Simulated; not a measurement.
Reactions of C$_{2}$H$_{6}$FNZn (`C[N](C)[Zn][F]`).

Computed with an electronic-structure code on PBE0-D4/def2-TZVP structures; ΔE is electronic, products minus reactants. CCSD(T)/CBS is the MP2 limit (def2-TZVPP, def2-QZVPP) plus CCSD(T) − MP2 in def2-TZVPP, frozen cores. This one scheme is used for every species. Scalar relativity is left out up to krypton. One conformer a species, not always the lowest.

Q: Order these by ΔE at CCSD(T)/CBS, lowest first. (Estimate.)
A. `C[N](C)[Zn][F]` + H₂O → `C[N](C)[Zn][OH]` + H–F
B. `C[N](C)[Zn][F]` + `[SiH3]N[SiH3]` → `[F][Zn][N]([SiH3])[SiH3]` + `CNC`
C. `C[N](C)[Zn][F]` + `O[SiH3]` → `[F][Zn][O][SiH3]` + `CNC`
D. `C[N](C)[Zn][F]` + HCl → `[F][Zn][Cl]` + `CNC`

A: D (-125.9 kJ/mol), C (-53.0 kJ/mol), B (-36.5 kJ/mol), A (+33.1 kJ/mol).

Largest T1 diagnostic: 0.017, for `[F][Zn][O][SiH3]`.

Wall-clock times of runs on species here: PBE0-D4/def2-TZVP vibrational analysis (11 runs), 0.8 s to 3.8 min each. They ran on 2 to 4 threads of Arm Neoverse V1 or Intel Xeon 6975P-C (where recorded). Some shared hosts; development build.
